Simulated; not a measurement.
Species: SF2, net charge 0, excited triplet state 3A2 (strongly bent, C2v, unpaired electrons in a b1 and a b2 orbital; the ground state is a singlet). SMILES of the parent species: FSF
Geometry: optimised at B3LYP-D3(BJ)/def2-TZVP.

Parts of the frozen-core correlation energy in cc-pwCVTZ (hartree). Frozen orbitals: 7; correlated occupied orbitals by spin: 11 and 9; virtual: 127 and 129.

```
term                            value
-------------------------  ----------
reference (HF)             -596.37260
MP2 opposite-spin                   …
MP2 same-spin                       …
CCSD correlation             -0.69211
(T)                                 …
T1 diagnostic                   0.023
largest doubles amplitude       0.037
<S^2> of the reference          2.039
```

Problem. Some entries are withheld; supply them.

Solution. 
- MP2 opposite-spin, value: -0.50110
- MP2 same-spin, value: -0.18158
- (T), value: -0.02719
